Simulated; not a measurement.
`NC1=C[SiH]1[SiH3]` and `NC1=C[SiH]1N` differ in one atom or group.

PBE0-D4/def2-TZVP geometries, multiplicity 1. Each molecule was computed in one conformer, which needn't be the lowest.

| property | `NC1=C[SiH]1[SiH3]` |
| --- | --- |
| HOMO–LUMO gap (PBE0/def2-TZVPP) / eV | 6.04 |
| LUMO energy (ωB97M-V/def2-TZVPP) / eV | 1.49 |
| HOMO energy (PBE0/def2-TZVPP) / eV | -6.32 |
| LUMO energy (PBE/def2-TZVPP) / eV | -1.08 |
| HOMO–LUMO gap (B3LYP/def2-TZVPP) / eV | 5.64 |
| size of the dipole moment (PBE/def2-TZVPP) / D | 2.53 |

(1) What does the change do to each property? (Estimate.)

## Answers

(1) Computed: 
```csv
property,`NC1=C[SiH]1N`,shift
HOMO–LUMO gap (PBE0/def2-TZVPP) / eV,7.23,1.19
LUMO energy (ωB97M-V/def2-TZVPP) / eV,2.49,1.00
HOMO energy (PBE0/def2-TZVPP) / eV,-6.28,0.04
LUMO energy (PBE/def2-TZVPP) / eV,-0.01,1.07
HOMO–LUMO gap (B3LYP/def2-TZVPP) / eV,6.71,1.07
size of the dipole moment (PBE/def2-TZVPP) / D,1.88,-0.65
```

Dipoles are sizes alone; their direction can turn.

B3LYP here is the variant with VWN-RPA as its local correlation; programs differ in this.

Positive LUMOs are unbound, so they and the gaps depend on the basis.

Wall-clock times of runs on species here (11 to 12 atoms): PBE0-D4/def2-TZVPP single point (2 runs), 3.2 to 3.5 s each; wB97M-V/def2-TZVPP single point (2 runs), 12 to 13 s each; PBE0-D4/def2-TZVP relaxation (2 runs), 32 to 36 s each. They ran on 4 threads of Arm Neoverse V1. The hosts were shared, so the times are rough. The program was a development build.
